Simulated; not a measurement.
The numbers below are computed, except where a source is named.
All-electron atom: the thorium ion Th69+ in [Ar] 3d3.

Level of theory: Dirac Kohn-Sham, BLYP, spin-unpolarised, spherical densities, finite nucleus; open shells fill j = l - 1/2 first; Fermi nuclear charge, rms radius 5.7848 fm (a radial shooting solver on a logarithmic mesh with Libxc functionals).

Energy parts (eV):
| part | energy |
|---|---|
| total | -578064.76 |
| kinetic | 724289.05 |
| electron-nucleus | -1360020.54 |
| Hartree | 64703.87 |
| exchange-correlation | -7037.15 |

Orbitals (lengths in bohr, moments of r in powers of bohr):
orbital,occ.,eigenvalue (eV),<1/r>,<r^4>
1s1/2,2,-115114.5,117.8,2.202e-07
2s1/2,2,-25618.57,29.84,0.00002932
2p1/2,2,-24942.92,29.78,0.00001679
2p3/2,4,-21468.33,22.36,0.00003026
3s1/2,2,-9823.756,11.48,0.0008718
3p1/2,2,-9552.275,11.40,0.0007211
3p3/2,4,-8657.662,9.396,0.001065
3d3/2,3,-8277.657,9.257,0.0006255
3d5/2,0,-8084.125,8.844,0.0007000

The highest occupied level is 3d3/2 at -8277.7 eV. Summed over all electrons, <r^2> = 0.2849 bohr^2, which gives a Langevin (diamagnetic) susceptibility term of -0.226 x 10^-6 cm^3/mol.

Cost: the calculation behind this needed 0.07 s of wall time on one thread (processor not recorded).
